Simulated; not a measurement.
The samarium ion Sm14+, 48 electrons, occupied as [Ar] 3d10 4s2 4p5 4d10 4f1 5s2 (not the ground configuration). Method: scalar-relativistic Kohn-Sham, r2SCAN, spin-polarised, spherical densities, finite nucleus; open shells are filled with parallel spins first (spin-orbit coupling, left out, can overturn this in heavy ions); meta-GGA in the generalised Kohn-Sham scheme; Fermi nuclear charge, rms radius 5.0819 fm; computed with a radial shooting solver on a logarithmic mesh with Libxc functionals.

X-ray form factor f0, the Fourier transform of the density (f0(0) = 48):

| sin(theta)/lambda (1/angstrom) | f0 (electrons) |
|---|---|
| 0.05 | 47.782 |
| 0.1 | 47.143 |
| 0.15 | 46.117 |
| 0.2 | 44.763 |
| 0.25 | 43.148 |
| 0.3 | 41.347 |
| 0.4 | 37.470 |
| 0.5 | 33.607 |
| 0.6 | 30.055 |
| 0.8 | 24.313 |
| 1 | 20.325 |
| 1.25 | 17.077 |
| 1.5 | 14.805 |
| 2 | 11.059 |

Cost: the run behind this took 0.19 s on one thread (processor not recorded).
